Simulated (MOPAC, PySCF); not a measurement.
Ga2N2 cluster started as a rhombus, neutral singlet in the gas phase. The multiplicity was assumed; other spin states weren't computed.

Cartesian coordinates (Å):
```xyz
4

Ga     2.0760    -0.0070     0.0107
N      0.0021     0.6203     0.0003
Ga    -2.0759     0.0070    -0.0107
N     -0.0021    -0.6203    -0.0004
```
Charge 0, multiplicity 1.

All levels are single points at this geometry (B3LYP-D3(BJ)/def2-SVP); Pople sets use spherical d functions. Orbital energies aren't observables, and empty levels follow the basis.

B3LYP/LANL2DZ in PySCF gives gap (eV) = 3.53.

Task: Estimate the gap (eV) from each of these levels: ωB97X-D3(BJ)/def2-SVP in PySCF; B3LYP/3-21G in PySCF; SVWN5/6-31G* in PySCF; HF/3-21G in PySCF; PM3 in MOPAC.

Result: 
| level | gap (eV) |
|---|---|
| ωB97X-D3(BJ)/def2-SVP in PySCF | 7.82 |
| B3LYP/3-21G in PySCF | 3.40 |
| SVWN5/6-31G* in PySCF | 1.75 |
| HF/3-21G in PySCF | 8.92 |
| PM3 in MOPAC | 5.94 |
